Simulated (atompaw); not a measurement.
## Pseudopotential generation for tin (Sn): PAW (atompaw), PBE, scalar-relativistic.

* Element: tin (Sn)
* Generator: atompaw 4.2.0.5
* Type: PAW
* Functional: PBE
* Relativity: scalar-relativistic
* Frozen core: [Kr] 4d10
* Valence charge: 4
* Reference configuration: 5s2 5p2
* Partial waves: 5s (bound): rc 1.60 bohr; 5s channel at -0.15 Ry: rc 2.35 bohr; 5p (bound): rc 2.35 bohr; 5p channel at 1.15 Ry: rc 2.35 bohr; 5d channel at 0.45 Ry: rc 2.35 bohr
* Local potential: bessel scheme, radius 1.95 bohr
* Core correction: smooth core density matched at 1.50 bohr
* Augmentation charge: gaussian compensation charge, radius 2.00 bohr; PAW radius 2.35 bohr; waves and projectors: custom polynom2 7 10 vanderbiltortho

All-electron outer shells of the reference configuration (PBE, scalar-relativistic, ld1.x):

| shell | level (eV) | outermost node (bohr) | outermost maximum (bohr) |
| --- | --- | --- | --- |
| 4p | -89.70 | 0.41 | 0.79 |
| 4d | -25.84 | 0.39 | 0.88 |
| 5s | -10.55 | 0.98 | 2.01 |
| 5p | -3.69 | 1.09 | 2.55 |

Q: Is a potential produced?

A: No. atompaw 4.2.0.5 stopped with "atompaw: The overlap operator has at least one negative eigenvalue!": the overlap operator built from these waves and projectors is not positive definite.

Cost: the atompaw run behind this lasted 3.5 s of wall time on one thread (processor not recorded).
